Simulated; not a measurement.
The numbers below are computed, except where a source is named.
Species: Ra62+. Configuration: [Ar] 3d8.

Code: a radial shooting solver on a logarithmic mesh with Libxc functionals. Model: Dirac Kohn-Sham, PBE, spin-unpolarised, spherical densities, point nucleus; open shells are shared between the two j in proportion to 2j + 1.

Energy parts (hartree):
total: -21491.7637
kinetic: 26334.2973
electron-nucleus: -50643.9268
Hartree: 3103.8543
exchange-correlation: -285.9885

Orbitals (lengths in bohr, moments of r in powers of bohr; r(90%) holds 90 % of the orbital's charge):
orbital,occ.,eigenvalue (hartree),r(90%),<r^4>
1s1/2,2,-3974.601,0.0268,2.466e-07
2s1/2,2,-849.7833,0.0949,0.00003366
2p1/2,2,-824.5788,0.0825,0.00001947
2p3/2,4,-710.6182,0.0951,0.00003417
3s1/2,2,-310.9796,0.224,0.001071
3p1/2,2,-300.2277,0.216,0.0009011
3p3/2,4,-272.4104,0.237,0.001317
3d3/2,3.2,-256.2707,0.211,0.0008038
3d5/2,4.8,-250.3284,0.216,0.0008970

The highest occupied level is 3d5/2 at -6811.8 eV. For comparison, the ionisation energy in NIST's Atomic Spectra Database is 6881 eV (theoretical). In exact Kohn-Sham theory the highest level is minus the ionisation energy, but local and semilocal functionals leave it too shallow, through self-interaction and a potential that decays too fast; potentials with the right tail come closer.

Beside tabulated values, note that spin-unpolarised runs miss the spin-polarisation part of the exchange energy of open shells.

The calculation behind this took 0.08 s of wall time on one thread (processor not recorded).
